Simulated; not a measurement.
Bh V, configuration [Rn] 5f14 6d2 7s1 (not the ground configuration). Calculated with a radial shooting solver on a logarithmic mesh with Libxc functionals: scalar-relativistic Kohn-Sham, BLYP, spin-polarised, spherical densities, finite nucleus; open shells are filled with parallel spins first (spin-orbit coupling, left out, can overturn this in heavy ions); Fermi nuclear charge, rms radius 5.97 fm (estimated from 0.836 A^(1/3) + 0.57 fm).

Unscreened Slater integrals over Kohn-Sham orbitals (hartree). They are taken over the spin-up orbitals.

| integral | value |
|---|---|
| F0(7s,7s) | 0.38552 |
| F0(7s,6d) | 0.42559 |
| G2(7s,6d) | 0.15214 |
| F0(7s,5f) | 0.48529 |
| G3(7s,5f) | 0.027334 |
| F0(7s,6p) | 0.45771 |
| G1(7s,6p) | 0.059126 |
| F0(6d,6d) | 0.50022 |
| F2(6d,6d) | 0.27211 |
| F4(6d,6d) | 0.18402 |
| F0(6d,5f) | 0.61595 |
| F2(6d,5f) | 0.19178 |
| F4(6d,5f) | 0.097646 |
| G1(6d,5f) | 0.075571 |
| G3(6d,5f) | 0.065025 |
| G5(6d,5f) | 0.051587 |
| F0(6d,6p) | 0.56714 |
| F2(6d,6p) | 0.28278 |
| G1(6d,6p) | 0.31740 |
| G3(6d,6p) | 0.20094 |
| F0(5f,5f) | 1.0938 |
| F2(5f,5f) | 0.55309 |
| F4(5f,5f) | 0.36624 |
| F6(5f,5f) | 0.27106 |
| F0(5f,6p) | 0.79991 |
| F2(5f,6p) | 0.33101 |
| G2(5f,6p) | 0.17642 |
| G4(5f,6p) | 0.13709 |
| F0(6p,6p) | 0.68783 |
| F2(6p,6p) | 0.37838 |

Derived for the open shells (J is the average intra-shell exchange parameter used in DFT+U). 6d: Racah B = F2/49 - 5 F4/441 = 0.003467 hartree, C = 35 F4/441 = 0.01460 hartree, C/B = 4.21, F4/F2 = 0.676, J = (F2 + F4)/14 = 0.03258 hartree.

Cost: the run behind this needed 0.47 s (wall time) on one thread (processor not recorded).
